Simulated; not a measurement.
The plutonium ion Pu6+, 88 electrons, occupied as [Rn] 5f(5/2: 1, 7/2: 0) 6d(3/2: 1, 5/2: 0) (not the ground configuration). Method: Dirac Kohn-Sham, relativistic LDA (MacDonald-Vosko exchange, VWN5 correlation), spin-unpolarised, spherical densities, finite nucleus; Fermi nuclear charge, rms radius 5.8948 fm; computed with a radial shooting solver on a logarithmic mesh with Libxc functionals.

Normalised radial functions P(r) = r R(r) (large component), r in bohr:

```
   r/bohr * 6s1/2 (the largest magnitude, 1.07, reaches the edge; | marks zero)
0.0008358                             | *
0.0009653                             | *
 0.001124                             | *
 0.001308                             | *
 0.001511                             | *
 0.001759                             |  *
 0.002031                             |  *
 0.002365                             |  *
 0.002731                             |  *
 0.003179                             |  *
 0.003701                             |   *
 0.004274                             |   *
 0.004976                             |   *
 0.005747                             |   *
  0.00669                             |   *
 0.007788                             |  *
 0.008995                             |  *
  0.01047                             | *
  0.01209                             |*
  0.01408                             *
  0.01639                            *|
  0.01893                           * |
  0.02204                          *  |
  0.02545                         *   |
  0.02963                        *    |
  0.03421                       *     |
  0.03983                        *    |
  0.04637                         *   |
  0.05355                           * |
  0.06234                             *
    0.072                             |  *
  0.08382                             |     *
  0.09758                             |       *
   0.1127                             |       *
   0.1312                             |    *
   0.1515                             |*
   0.1764                         *   |
   0.2037                     *       |
   0.2371                  *          |
   0.2761                    *        |
   0.3188                         *   |
   0.3712                             |   *
   0.4286                             |          *
    0.499                             |              *
   0.5809                             |             *
   0.6709                             |      *
    0.781                         *   |
    0.902              *              |
     1.05      *                      |
    1.222  *                          |
    1.412   *                         |
    1.644         *                   |
    1.898               *             |
     2.21                     *       |
    2.552                         *   |
    2.971                           * |
    3.459                            *|
    3.994                             *
     4.65                             *
     5.37                             *
    6.252                             *
```

6s1/2: eigenvalue -123.96 eV, 5 radial nodes at r = 0.0149, 0.0615, 0.158, 0.347, 0.744 bohr, <r> = 1.33 bohr, 90 % of the charge inside 1.86 bohr.

Cost: the calculation behind this took 0.23 s (wall time) on one thread (processor not recorded).
